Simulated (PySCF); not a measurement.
# Radial density of Po (polonium, neutral)

B2PLYP, [Xe] 4f14 5d10 6s2 6p3 7s1, high-spin 5S determinant (an excited configuration). Calculation: PySCF 2.14, in aug-cc-pVQZ-PP with ECP60MDF; scalar relativity through the core potential. This is the valence pseudo-density: the core potential removes the inner electrons and smooths the orbitals near the nucleus.

| r (bohr) | 4πr²ρ (e/bohr) | 4πr²(ρα − ρβ) |
| --- | --- | --- |
| 0.00480 | 2.305e-05 | 0.0000 |
| 0.00807 | 5.687e-05 | 0.0000 |
| 0.0136 | 0.0001226 | 0.0000 |
| 0.0228 | 0.0002300 | 0.0000 |
| 0.0384 | 0.0003380 | 0.0000 |
| 0.0646 | 0.0004335 | 0.0000 |
| 0.109 | 0.001050 | 0.0000 |
| 0.183 | 0.009537 | 0.0002 |
| 0.307 | 0.2249 | 0.0048 |
| 0.517 | 6.226 | 0.1349 |
| 0.870 | 23.09 | 0.1264 |
| 1.46 | 8.989 | 0.5228 |
| 2.46 | 2.602 | 1.4687 |
| 4.14 | 0.5053 | 0.4640 |
| 6.96 | 0.1697 | 0.1697 |
| 11.7 | 0.004193 | 0.0042 |

Energies and moments cover only the electrons outside the core potential. Spin-orbit coupling, which splits the p, d and f shells strongly at this Z, is absent. Spin-orbit coupling is strong in this species (close to jj coupling), so the high-spin LS determinant is a model state, not a physical level. The outer electron is Rydberg-like, and this basis confines it to a smaller radius and binds it less than a complete one would.
